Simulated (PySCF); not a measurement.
Compound: C₄H₆Cl₃ (doublet state).
Z-matrix (Å and degrees, GFN2-xTB geometry), rows numbered from 1:
```
C 
C   1  1.4725
C   2  1.5426  1  113.14
C   3  1.5153  2  112.62  1   -70.94
Cl  4  1.7881  3  109.74  2   178.03
Cl  4  1.7725  3  111.60  2    58.39
Cl  4  1.7777  3  111.21  2   -62.83
H   1  1.0728  2  119.94  3   -51.97
H   1  1.0704  2  121.33  3   132.66
H   2  1.0999  1  109.99  3   117.83
H   2  1.0902  1  110.76  3  -123.50
H   3  1.0917  2  109.45  1    49.41
H   3  1.0916  2  110.04  1   168.80
```

The hyperfine couplings belong to this conformer and change with its torsions.

Identity: `[CH2]CCC(Cl)(Cl)Cl` [radical].

Level of theory: PySCF, UKS B3LYP, pcH-1 on C Cl H, non-relativistic, mean-field spin-orbit, GIAO. The structure is a single GFN2-xTB conformer in the gas phase; no vibrational or solvent corrections. Couplings are sensitive to structure, and on GFN2-xTB geometries they can be far from those on DFT ones. No stability test was run, so a lower SCF solution isn't excluded.

**Question.** What is the g tensor, term by term?

**Answer.** 
```tsv
Δg (ppm)	1	2	3
relativistic mass correction	-155	-155	-155
gauge correction	44	14	29
orbital Zeeman/spin–orbit	-489	-85	573
total	-601	-226	447
```

So g = 2.00172, 2.00209, 2.00277 and g_iso = 2.00219; the tensor is rhombic: the two nearest values differ by 36 % of g3 − g1. Axes: g1 points within 5° of the C1–C2 bond.

**Question.** How much does each term add to the isotropic shift?

**Answer.** The mass correction -155, the gauge correction 29 and the orbital-Zeeman/spin–orbit term 0 ppm, for a total of -127 ppm. The mass correction is the largest in size. The mass correction is the same along every axis, so the anisotropy comes from the other two: their spans along these axes are 30 (gauge) and 1063 ppm (orbital Zeeman/spin–orbit).

**Question.** At 9.692 GHz, how far is the centre of the isotropic spectrum from where a free electron (g = 2.002319) resonates?

**Answer.** B = hν/(g μB) with μB/h = 13.99624 MHz/mT gives 345.83 mT for the free electron and 345.86 mT at g_iso, 0.02 mT higher.

**Question.** What are the electron Larmor frequencies g μB B/h along the three axes at 1200 mT?

**Answer.** 33.6198, 33.6261, 33.6374 GHz for g1, g2 and g3, a range of 17.6 MHz.

**Question.** In a frozen sample, at which fields do the three g values resonate at 9.5, 34, 94 and 263 GHz (hyperfine left aside), and which band first spreads them over more than twice a line width of 1.0 mT?

**Answer.** 
```csv
band,GHz,B(g3) mT,B(g2) mT,B(g1) mT,spread mT
X,9.5,338.91,339.02,339.09,0.18
Q,34.0,1212.93,1213.34,1213.57,0.63
W,94.0,3353.41,3354.53,3355.16,1.76
J,263.0,9382.40,9385.55,9387.31,4.91
```

The spread grows in proportion to the frequency. J band is the first where it exceeds 2.0 mT.

The largest Mulliken spin populations are on C1 (+1.06) and C2 (-0.08). No atom but C1 exceeds +0.15. The positive populations add up to 1.18 and the negative ones to -0.18, together 2S = 1. The angles at C1 add up to 359.8°, so it is planar; its axial dipolar tensor and the negative couplings of its protons fit spin in a p orbital normal to that plane.

The HOMO–LUMO gaps are 4.74 eV among the α and 6.77 eV among the β orbitals.

Timing: the PySCF run behind this (13 atoms in its input) took 81 s of wall time on one thread of Arm Neoverse V1, with a peak memory of 1 GiB. The host was shared, so the time is rough.
